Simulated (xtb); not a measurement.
xtb input (GFN1-xTB):

```bash
xtb mol.xyz --gfn 1 --sp --chrg 0 --uhf 2
```
mol.xyz:
```
3

Ba     0.00000000     0.00000000     0.00000000
Cl     0.00000000     0.00000000     2.82146762
Cl    -0.00000000    -0.00000000    -2.82146762
```

Output:

```
-----------------------------------------------------------
     |                   =====================                   |
     |                           x T B                           |
     |                   =====================                   |
     |                         S. Grimme                         |
     |          Mulliken Center for Theoretical Chemistry        |
     |                    University of Bonn                     |
      -----------------------------------------------------------

   xtb is free software: you can redistribute it and/or modify it under
   the terms of the GNU Lesser General Public License as published by
   the Free Software Foundation, either version 3 of the License, or
   (at your option) any later version.

   xtb is distributed in the hope that it will be useful,
   but WITHOUT ANY WARRANTY; without even the implied warranty of
   MERCHANTABILITY or FITNESS FOR A PARTICULAR PURPOSE.  See the
   GNU Lesser General Public License for more details.

   Cite this work as:
   * C. Bannwarth, E. Caldeweyher, S. Ehlert, A. Hansen, P. Pracht,
     J. Seibert, S. Spicher, S. Grimme, WIREs Comput. Mol. Sci., 2020, 11,
     e01493. DOI: 10.1002/wcms.1493

   for GFN2-xTB:
   * C. Bannwarth, S. Ehlert and S. Grimme., J. Chem. Theory Comput., 2019,
     15, 1652-1671. DOI: 10.1021/acs.jctc.8b01176
   for GFN1-xTB:
   * S. Grimme, C. Bannwarth, P. Shushkov, J. Chem. Theory Comput., 2017,
     13, 1989-2009. DOI: 10.1021/acs.jctc.7b00118
   for GFN0-xTB:
   * P. Pracht, E. Caldeweyher, S. Ehlert, S. Grimme, ChemRxiv, 2019, preprint.
     DOI: 10.26434/chemrxiv.8326202.v1
   for GFN-FF:
   * S. Spicher and S. Grimme, Angew. Chem. Int. Ed., 2020, 59, 15665-15673.
     DOI: 10.1002/anie.202004239

   for ALPB and GBSA implicit solvation:
   * S. Ehlert, M. Stahn, S. Spicher, S. Grimme, J. Chem. Theory Comput.,
     2021, 17, 4250-4261. DOI: 10.1021/acs.jctc.1c00471

   for ddCOSMO and CPCM-X implicit solvation:
   * M. Stahn, S. Ehlert, S. Grimme, J. Phys. Chem. A,
     2023, XX, XXXX-XXXX. DOI: 10.1021/acs.jpca.3c04382

   for DFT-D4:
   * E. Caldeweyher, C. Bannwarth and S. Grimme, J. Chem. Phys., 2017,
     147, 034112. DOI: 10.1063/1.4993215
   * E. Caldeweyher, S. Ehlert, A. Hansen, H. Neugebauer, S. Spicher,
     C. Bannwarth and S. Grimme, J. Chem. Phys., 2019, 150, 154122.
     DOI: 10.1063/1.5090222
   * E. Caldeweyher, J.-M. Mewes, S. Ehlert and S. Grimme, Phys. Chem. Chem. Phys.
     2020, 22, 8499-8512. DOI: 10.1039/D0CP00502A

   for sTDA-xTB:
   * S. Grimme and C. Bannwarth, J. Chem. Phys., 2016, 145, 054103.
     DOI: 10.1063/1.4959605

   in the mass-spec context:
   * V. Asgeirsson, C. Bauer and S. Grimme, Chem. Sci., 2017, 8, 4879.
     DOI: 10.1039/c7sc00601b
   * J. Koopman and S. Grimme, ACS Omega 2019, 4, 12, 15120-15133.
     DOI: 10.1021/acsomega.9b02011

   for metadynamics refer to:
   * S. Grimme, J. Chem. Theory Comput., 2019, 155, 2847-2862
     DOI: 10.1021/acs.jctc.9b00143

   for SPH calculations refer to:
   * S. Spicher and S. Grimme, J. Chem. Theory Comput., 2021, 17, 1701-1714
     DOI: 10.1021/acs.jctc.0c01306

   for ONIOM refer to:
   * C. Plett, A. Katbashev, S. Ehlert, S. Grimme, M. Bursch,
     Phys. Chem. Chem. Phys., 2023, 25, 17860-17868. DOI: 10.1039/D3CP02178E

   for DIPRO refer to:
   * J. Kohn, N. Gildemeister, S. Grimme, D. Fazzi, A. Hansen,
     J. Chem. Phys., 2023, just accepted.

   for PTB refer to:
   * S. Grimme, M. Mueller, A. Hansen, J. Chem. Phys., 2023, 158, 124111.
     DOI: 10.1063/5.0137838

   with help from (in alphabetical order)
   P. Atkinson, C. Bannwarth, F. Bohle, G. Brandenburg, E. Caldeweyher
   M. Checinski, S. Dohm, S. Ehlert, S. Ehrlich, I. Gerasimov, C. Hölzer
   A. Katbashev, J. Kohn, J. Koopman, C. Lavigne, S. Lehtola, F. März, M. Müller,
   F. Musil, H. Neugebauer, J. Pisarek, C. Plett, P. Pracht, F. Pultar,
   J. Seibert, P. Shushkov, S. Spicher, M. Stahn, M. Steiner, T. Strunk,
   J. Stückrath, T. Rose, and J. Unsleber

   ID    Z sym.   atoms
    1   56 Ba     1
    2   17 Cl     2, 3

           -------------------------------------------------
          |                Calculation Setup                |
           -------------------------------------------------

           -------------------------------------------------
          |                 G F N 1 - x T B                 |
           -------------------------------------------------

        Reference                      10.1021/acs.jctc.7b00118
      * Hamiltonian:
        H0-scaling (s, p, d)           1.850000    2.250000    2.000000
        zeta-weighting                 0.000000
      * Dispersion:
        s8                             2.400000
        a1                             0.630000
        a2                             5.000000
        s9                             0.000000
      * Repulsion:
        kExp                           1.500000
        rExp                           1.000000
      * Coulomb:
        alpha                          2.000000
        third order                    atomic
        anisotropic                    false
      * Halogen bond correction:
        rad-scale                      1.300000
        damping                        0.440000

          ...................................................
          :                      SETUP                      :
          :.................................................:
          :  # basis functions                  30          :
          :  # atomic orbitals                  27          :
          :  # shells                            9          :
          :  # electrons                        16          :
          :  # halogen bonds                     0          :
          :  max. iterations                   250          :
          :  Hamiltonian                  GFN1-xTB          :
          :  restarted?                      false          :
          :  GBSA solvation                  false          :
          :  PC potential                    false          :
          :  electronic temp.          300.0000000     K    :
          :  accuracy                    1.0000000          :
          :  -> integral cutoff          0.2500000E+02      :
          :  -> integral neglect         0.1000000E-07      :
          :  -> SCF convergence          0.1000000E-05 Eh   :
          :  -> wf. convergence          0.2000000E-04 e    :
          :  Broyden damping             0.4000000          :
          :  net charge                          0          :
          :  unpaired electrons                  2          :
          ...................................................

 iter      E             dE          RMSdq      gap      omega  full diag
   1     -8.9528495 -0.895285E+01  0.519E+00    1.54       0.0  T
   2     -9.0178133 -0.649638E-01  0.133E+00    1.89       1.0  T
   3     -9.0179232 -0.109908E-03  0.778E-01    1.90       1.0  T
   4     -9.0179304 -0.715748E-05  0.533E-02    1.92       1.1  T
   5     -9.0179343 -0.392978E-05  0.162E-02    1.92       3.6  T
   6     -9.0179346 -0.324829E-06  0.814E-03    1.92       7.1  T
   7     -9.0179347 -0.120439E-06  0.292E-04    1.92     197.7  T
   8     -9.0179347 -0.108471E-09  0.132E-04    1.92     437.6  T
   9     -9.0179347 -0.283205E-10  0.267E-07    1.92  100000.0  T

   *** convergence criteria satisfied after 9 iterations ***

         #    Occupation            Energy/Eh            Energy/eV
      -------------------------------------------------------------
         1        2.0000           -0.8748685             -23.8064
       ...           ...                  ...                  ...
         3        1.9997           -0.4638763             -12.6227
         4        1.9992           -0.4629014             -12.5962
         5        1.9992           -0.4629014             -12.5962
         6        1.6792           -0.4568144             -12.4306
         7        1.6792           -0.4568144             -12.4306
         8        1.6434           -0.4566625             -12.4264
         9        1.0000           -0.2607614              -7.0957 (HOMO)
        10                         -0.1902120              -5.1759 (LUMO)
        11                         -0.1902120              -5.1759
        12                         -0.1605940              -4.3700
        13                         -0.1419054              -3.8614
        14                         -0.1419054              -3.8614
       ...                                ...                  ...
        27                          0.2298635               6.2549
      -------------------------------------------------------------
                  HL-Gap            0.0705493 Eh            1.9197 eV
             Fermi-level           -0.3407942 Eh           -9.2735 eV

 transition dipole moment (au) for excitation:           8           9
     X       Y       Z
   0.0000  -0.0000   1.1025  total (au/Debye):    1.103   2.802
 dE (eV)             :    5.331
 oscillator strength :  0.22451E+00

 SCC (total)                   0 d,  0 h,  0 min,  0.004 sec
 SCC setup                      ...        0 min,  0.000 sec (  1.689%)
 Dispersion                     ...        0 min,  0.000 sec (  0.666%)
 classical contributions        ...        0 min,  0.000 sec (  0.285%)
 integral evaluation            ...        0 min,  0.001 sec ( 20.747%)
 iterations                     ...        0 min,  0.001 sec ( 26.086%)
 molecular gradient             ...        0 min,  0.001 sec ( 25.496%)
 printout                       ...        0 min,  0.001 sec ( 24.857%)

         :::::::::::::::::::::::::::::::::::::::::::::::::::::
         ::                     SUMMARY                     ::
         :::::::::::::::::::::::::::::::::::::::::::::::::::::
         :: total energy              -9.015137495187 Eh    ::
         :: gradient norm              0.006238480770 Eh/a0 ::
         :: HOMO-LUMO gap              1.919744882461 eV    ::
         ::.................................................::
         :: SCC energy                -9.017934740742 Eh    ::
         :: -> electrostatic           0.016575212642 Eh    ::
         :: repulsion energy           0.003453114172 Eh    ::
         :: dispersion energy         -0.000655868617 Eh    ::
         :: halogen bond corr.         0.000000000000 Eh    ::
         :: add. restraining           0.000000000000 Eh    ::
         :: total charge              -0.000000000000 e     ::
         :::::::::::::::::::::::::::::::::::::::::::::::::::::

           -------------------------------------------------
          |                Property Printout                |
           -------------------------------------------------

    * Orbital Energies and Occupations

         #    Occupation            Energy/Eh            Energy/eV
      -------------------------------------------------------------
         1        2.0000           -0.8748685             -23.8064
         2        2.0000           -0.8732639             -23.7627
         3        1.9997           -0.4638763             -12.6227
         4        1.9992           -0.4629014             -12.5962
         5        1.9992           -0.4629014             -12.5962
         6        1.6792           -0.4568144             -12.4306
         7        1.6792           -0.4568144             -12.4306
         8        1.6434           -0.4566625             -12.4264
         9        1.0000           -0.2607614              -7.0957 (HOMO)
        10                         -0.1902120              -5.1759 (LUMO)
        11                         -0.1902120              -5.1759
        12                         -0.1605940              -4.3700
        13                         -0.1419054              -3.8614
        14                         -0.1419054              -3.8614
Note: The following floating-point exceptions are signalling: IEEE_DENORMAL
normal termination of xtb
        15                         -0.0752924              -2.0488
        16                         -0.0752924              -2.0488
        17                         -0.0120500              -0.3279
        18                         -0.0120500              -0.3279
        19                         -0.0120488              -0.3279
        20                         -0.0120488              -0.3279
       ...                                ...                  ...
        27                          0.2298635               6.2549
      -------------------------------------------------------------
                  HL-Gap            0.0705493 Eh            1.9197 eV
             Fermi-level           -0.3407942 Eh           -9.2735 eV

  Mulliken/CM5 charges         n(s)   n(p)   n(d)
     1Ba    0.56751  0.72773   0.983  0.045  0.405
     2Cl   -0.28376 -0.36386   1.963  5.320  0.000
     3Cl   -0.28376 -0.36386   1.963  5.320  0.000

Wiberg/Mayer (AO) data.
largest (>0.10) Wiberg bond orders for each atom

 ---------------------------------------------------------------------------
     #   Z sym  total        # sym  WBO       # sym  WBO       # sym  WBO
 ---------------------------------------------------------------------------
     1  56 Ba   0.811 --     2 Cl   0.406     3 Cl   0.406
     2  17 Cl   0.406 --     1 Ba   0.406
     3  17 Cl   0.406 --     1 Ba   0.406
 ---------------------------------------------------------------------------

Topologies differ in total number of bonds
Writing topology from bond orders to xtbtopo.mol

 dipole moment from electron density (au)
     X       Y       Z
   0.0000   0.0000  -0.0000  total (Debye):    0.000

           -------------------------------------------------
          | TOTAL ENERGY               -9.015137495187 Eh   |
          | GRADIENT NORM               0.006238480770 Eh/α |
          | HOMO-LUMO GAP               1.919744882461 eV   |
           -------------------------------------------------

------------------------------------------------------------------------
------------------------------------------------------------------------
 total:
 SCF:
```
